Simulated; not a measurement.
Spin states of cis-Ni(CN)2(CO)2 (NiC₄N₂O₂), formally d⁸, each relaxed with PBE0-D4/def2-SVP. Electronic energies in the gas phase.

LC-ωPBE has ω = 0.4 bohr⁻¹. Correlated methods freeze 13 core orbitals; core or outer-core shells of Ni are correlated, in sets that lack core-valence functions. The name describes the singlet; other states may take another shape.

Singlet geometry (C2v within 0.1 Å):

Cartesian coordinates in Å:
```
Ni -0.006 -0.032 -0.113
C 0.520 -0.799 1.475
N 0.873 -1.360 2.430
C -0.386 1.464 0.889
N -0.653 2.451 1.444
C -0.583 0.942 -1.547
O -0.948 1.589 -2.394
C 0.445 -1.626 -0.882
O 0.738 -2.629 -1.302
```

Triplet geometry (C2v within 0.1 Å):

Cartesian coordinates in Å:
```
Ni 0.303 0.405 0.076
C 1.991 -0.227 -0.634
N 2.987 -0.645 -1.069
C -0.920 1.661 0.902
N -1.686 2.386 1.394
C -0.857 -0.100 -1.490
O -1.469 -0.284 -2.412
C -0.099 -1.179 1.251
O -0.250 -2.017 1.982
```

Run but left out: HF/6-31G, PBE-QIDH/def2-TZVP (singlet: restricted singlet, unstable in another Hartree–Fock run and untested here); HF/def2-SVP, MP2/def2-SVP, CCSD/def2-SVP, CCSD(T)/def2-SVP (singlet: restricted singlet, unstable towards broken spin symmetry).

Only these spin states were relaxed.

```csv
level,triplet − singlet (kcal/mol),lowest of these,remarks
HF/def2-TZVP,-73.1,triplet,test for broken spin undecided (singlet)
revPBE-D4/def2-TZVP,35.1,singlet,–
r2SCAN-D4/def2-TZVP,26.4,singlet,–
B97M-V/def2-TZVP,18.0,singlet,–
```

Task: Estimate the rows for LDA (SPW92)/def2-TZVP, PBE0-D4/def2-TZVP, LC-ωPBE/def2-TZVP, MP2/def2-TZVP.

Result: 
| level | triplet − singlet (kcal/mol) | lowest of these | remarks |
| --- | --- | --- | --- |
| LDA (SPW92)/def2-TZVP | 52.2 | singlet | – |
| PBE0-D4/def2-TZVP | 16.9 | singlet | – |
| LC-ωPBE/def2-TZVP | 22.8 | singlet | – |
| MP2/def2-TZVP | 31.1 | singlet | test for broken spin undecided (singlet) |



Task: How do the metal–ligand distances follow the spin state?

Result: 
```
  state  donor atoms  mean metal–ligand distance (Å)  range (Å)  Mulliken spin on the metal (PBE0)
singlet            4                           1.834  1.83–1.84                                  0
triplet            4                           1.976  1.94–2.01                               1.73
```

⟨S²⟩ at PBE0-D4/def2-TZVP: singlet 0.00 (pure 0.00), triplet 2.01 (pure 2.00).

Time and hardware: 16 timed runs behind this (inputs of 9 atoms) took 3.2 s to 3 min of wall time each (median 20 s), on 4 threads of Arm Neoverse N1. Among them: revPBE-D4/def2-TZVP single point (2 runs), 5.5 to 12 s each; r2SCAN-D4/def2-TZVP single point (2 runs), 12 to 26 s each; LC-wPBE/def2-TZVP single point (2 runs), 8 to 36 s each; PBE0-D4/def2-TZVP single point (2 runs), 18 to 37 s each; B97M-V/def2-TZVP single point (2 runs), 21 to 37 s each; PBE0-D4/def2-SVP relaxation (2 runs), 27 s to 3 min each. Launch command: `dft run in.yaml --threads 4 --pin off --events-out ev --progress --plain --max-ram 8704MiB`. Each time covers all that its run computed. The hosts were shared, so the times are rough. The program was a development build.
